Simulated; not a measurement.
The numbers below are computed, except where a source is named.
Fm94+, configuration [He] 2s2 2p2. Level of theory: Dirac Kohn-Sham, PBEsol, spin-unpolarised, spherical densities, point nucleus; open shells are shared between the two j in proportion to 2j + 1 (a radial shooting solver on a logarithmic mesh with Libxc functionals).

Radial electron density D(r) = 4 pi r^2 rho(r):

```
   r/bohr * D(r) (the largest magnitude, 147, reaches the edge; | marks zero)
0.0005514 |     *
0.0006627 |       *
0.0007966 |         *
0.0009576 |            *
  0.00116 |               *
 0.001395 |                  *
 0.001676 |                      *
 0.002015 |                           *
 0.002442 |                                *
 0.002935 |                                      *
 0.003528 |                                           *
  0.00424 |                                                *
 0.005097 |                                                    *
 0.006176 |                                                      *
 0.007423 |                                                      *
 0.008923 |                                                   *
  0.01073 |                                              *
    0.013 |                                       *
  0.01562 |                                 *
  0.01878 |                            *
  0.02257 |                          *
  0.02735 |                           *
  0.03287 |                             *
  0.03951 |                              *
   0.0475 |                           *
  0.05755 |                    *
  0.06917 |            *
  0.08315 |     *
  0.09995 | *
   0.1211 |*
   0.1456 *
    0.175 *
```

D(r) has 2 maxima, at r = 0.00669, 0.0374 bohr, and minima at 0.0229 bohr, inside which lie 2.31 electrons.

Run time: the run behind this took 0.04 s of wall time on one thread (processor not recorded).
